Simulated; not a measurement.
The iodine ion I+, 52 electrons, occupied as [Kr] 4d10 5s2 5p4.

Calculated with a radial shooting solver on a logarithmic mesh with Libxc functionals: scalar-relativistic Kohn-Sham, r2SCAN, spin-polarised, spherical densities, finite nucleus; open shells are filled with parallel spins first (spin-orbit coupling, left out, can overturn this in heavy ions); meta-GGA in the generalised Kohn-Sham scheme; Fermi nuclear charge, rms radius 4.75 fm.

Energy parts (hartree):
| part | energy |
|---|---|
| total | -7116.72854 |
| kinetic | 7470.07085 |
| electron-nucleus | -17201.05427 |
| Hartree | 2795.59423 |
| exchange-correlation | -181.33935 |

Orbitals (lengths in bohr, moments of r in powers of bohr):
orbital  occ.  eigenvalue (hartree)      <r>   <1/r>
1s up       1             -1214.610  0.02723   56.83
1s down     1             -1214.606  0.02723   56.83
2s up       1             -188.5829   0.1171   13.04
2s down     1             -188.5824   0.1171   13.04
2p up       3             -169.1832   0.1025   12.46
2p down     3             -169.1806   0.1025   12.46
3s up       1             -38.59006   0.3134   4.683
3s down     1             -38.58804   0.3134   4.683
3p up       3             -32.26204   0.3117   4.445
3p down     3             -32.25924   0.3117   4.445
3d up       5             -22.79963   0.2886   4.199
3d down     5             -22.79669   0.2886   4.199
4s up       1              -7.15283   0.7408   1.880
4s down     1              -7.14613   0.7412   1.878
4p up       3              -5.15926   0.7925   1.722
4p down     3              -5.15336   0.7925   1.722
4d up       5              -2.24326   0.9221   1.439
4d down     5              -2.23410   0.9182   1.443
5s up       1              -1.01708    1.938  0.6696
5s down     1              -0.94457    1.935  0.6739
5p up       3              -0.60348    2.303  0.5560
5p down     1              -0.53199    2.332  0.5515

The highest occupied level is 5p down at -14.476 eV. The density falls to 0.001 e/bohr^3 at r = 4.17 bohr. Summed over all electrons, <r^2> = 50.15 bohr^2, which gives a Langevin (diamagnetic) susceptibility term of -39.7 x 10^-6 cm^3/mol. For comparison, the ionisation energy in NIST's Atomic Spectra Database is 19.131 eV (measured). In exact Kohn-Sham theory the highest level is minus the ionisation energy, but local and semilocal functionals leave it too shallow, through self-interaction and a potential that decays too fast; potentials with the right tail come closer. The spin density at the nucleus is -0.923 e/bohr^3 (1s -0.477, 2s 0.203, 3s 0.302, 4s 0.993, 5s -1.944). Spin moment in Bohr magnetons: 2.

Cost: the run behind this took 0.31 s of wall time on one thread of Intel Xeon Platinum 8259CL. The host was shared with other jobs.
